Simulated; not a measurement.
Results of a calculation; reference values are marked as such.
Hs, 108 electrons, occupied as [Rn] 5f13 6d7 7s2 (not the ground configuration).

Code: a radial shooting solver on a logarithmic mesh with Libxc functionals. Model: Dirac Kohn-Sham, PBEsol, spin-unpolarised, spherical densities, finite nucleus; open shells fill j = l - 1/2 first; Fermi nuclear charge, rms radius 5.97 fm (estimated from 0.836 A^(1/3) + 0.57 fm).

Energy parts (hartree):
total: -42850.2254
kinetic: 58821.4106
electron-nucleus: -116489.8346
Hartree: 15460.6911
exchange-correlation: -642.4925

Orbitals (lengths in bohr, moments of r in powers of bohr; r(max) is where P^2 peaks):
| orbital | occ. | eigenvalue (hartree) | <r> | r(max) | small-component weight |
|---|---|---|---|---|---|
| 1s1/2 | 2 | -6373.308 | 0.01052 | 0.005813 | 1.87e-01 |
| 2s1/2 | 2 | -1272.220 | 0.04320 | 0.03716 | 4.58e-02 |
| 2p1/2 | 2 | -1237.458 | 0.03387 | 0.02482 | 4.64e-02 |
| 2p3/2 | 4 | -913.0671 | 0.04655 | 0.03612 | 3.59e-02 |
| 3s1/2 | 2 | -337.2789 | 0.1139 | 0.1064 | 1.61e-02 |
| 3p1/2 | 2 | -320.4549 | 0.1056 | 0.09711 | 1.61e-02 |
| 3p3/2 | 4 | -242.6956 | 0.1282 | 0.1191 | 1.30e-02 |
| 3d3/2 | 4 | -216.2522 | 0.1095 | 0.09031 | 1.29e-02 |
| 3d5/2 | 6 | -202.3547 | 0.1158 | 0.09580 | 1.22e-02 |
| 4s1/2 | 2 | -94.25359 | 0.2447 | 0.2356 | 6.19e-03 |
| 4p1/2 | 2 | -86.13260 | 0.2405 | 0.2300 | 6.11e-03 |
| 4p3/2 | 4 | -64.30726 | 0.2823 | 0.2706 | 4.91e-03 |
| 4d3/2 | 4 | -51.60056 | 0.2742 | 0.2567 | 4.69e-03 |
| 4d5/2 | 6 | -47.94029 | 0.2856 | 0.2674 | 4.43e-03 |
| 4f5/2 | 6 | -31.22361 | 0.2655 | 0.2198 | 4.08e-03 |
| 4f7/2 | 8 | -30.16356 | 0.2708 | 0.2243 | 3.98e-03 |
| 5s1/2 | 2 | -23.52728 | 0.4879 | 0.4720 | 2.29e-03 |
| 5p1/2 | 2 | -19.97906 | 0.4976 | 0.4776 | 2.18e-03 |
| 5p3/2 | 4 | -13.90506 | 0.5815 | 0.5554 | 1.70e-03 |
| 5d3/2 | 4 | -8.71916 | 0.6207 | 0.5779 | 1.47e-03 |
| 5d5/2 | 6 | -7.83873 | 0.6469 | 0.6006 | 1.37e-03 |
| 5f5/2 | 6 | -1.83785 | 0.7824 | 0.6614 | 9.33e-04 |
| 5f7/2 | 7 | -1.66802 | 0.8019 | 0.6747 | 8.94e-04 |
| 6s1/2 | 2 | -3.94381 | 1.020 | 0.9513 | 6.38e-04 |
| 6p1/2 | 2 | -2.73415 | 1.101 | 1.007 | 5.47e-04 |
| 6p3/2 | 4 | -1.57210 | 1.345 | 1.205 | 3.69e-04 |
| 6d3/2 | 4 | -0.26304 | 1.912 | 1.505 | 1.82e-04 |
| 6d5/2 | 3 | -0.18504 | 2.094 | 1.605 | 1.52e-04 |
| 7s1/2 | 2 | -0.28761 | 2.741 | 2.321 | 8.32e-05 |

The highest occupied level is 6d5/2 at -5.035 eV. The density falls to 0.001 e/bohr^3 at r = 4.56 bohr.

Timing: the run behind this needed 0.22 s of wall time on one thread (processor not recorded).
